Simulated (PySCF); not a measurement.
PySCF was given this input:
```python
from pyscf import gto, scf, dft

mol = gto.M(
    atom='''
Cl   -0.00000000   -0.00000000   -0.49281646
O     0.00000000    0.00000000    1.04723499
''',
    basis='def2-sv(p)',
    spin=1,
    verbose=4,
)

mf = dft.UKS(mol)
mf.xc = 'scan'
mf.kernel()
```

**Question.** What dipole moment does SCAN/def2-SV(P) (PySCF) give?

**Answer.** 1.45 D

**Question.** What is the computed number of basis functions (SCAN/def2-SV(P))?

**Answer.** 32

**Question.** Predict the nuclear repulsion energy from SCAN/def2-SV(P).

**Answer.** 46.7310 Eh

These values belong to the state on which the SCF converged, which isn't shown to be the lowest.
